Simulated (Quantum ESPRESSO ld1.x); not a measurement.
The numbers below are computed, except where a source is named.
Charge is removed step by step from the 5d5/2 level of Fr2+, starting from [Xe] 4f14 5d(3/2: 4, 5/2: 6) 6s2 6p5. Code: ld1.x of Quantum ESPRESSO 7.5. Model: Dirac Kohn-Sham, LDA (Slater exchange, Perdew-Zunger correlation), spin-unpolarised, spherical densities, point nucleus; open shells fill j = l - 1/2 first.

removed (e)  E - E(0) (eV)  eigenvalue (eV)  E minus straight line (eV)
0                    0.000          -71.195                       0.000
0.25                18.313          -75.321                      -1.576
0.5                 37.666          -79.514                      -2.112
0.75                58.076          -83.771                      -1.592
1                   79.557          -88.090                       0.000

Removing the whole electron costs 79.557 eV by Delta-SCF, against 71.195 eV from minus the eigenvalue at the starting occupation. Slater's transition state (half an electron removed) gives 79.514 eV. Integrating minus the eigenvalue over the occupation (Janak's theorem) gives 79.557 eV. The mean slope of the eigenvalue, de/dn, is 16.9 eV per electron.

Timing: 5 timed runs behind this took 0.81 to 0.89 s of wall time each (median 0.86 s), on one thread (processor not recorded).
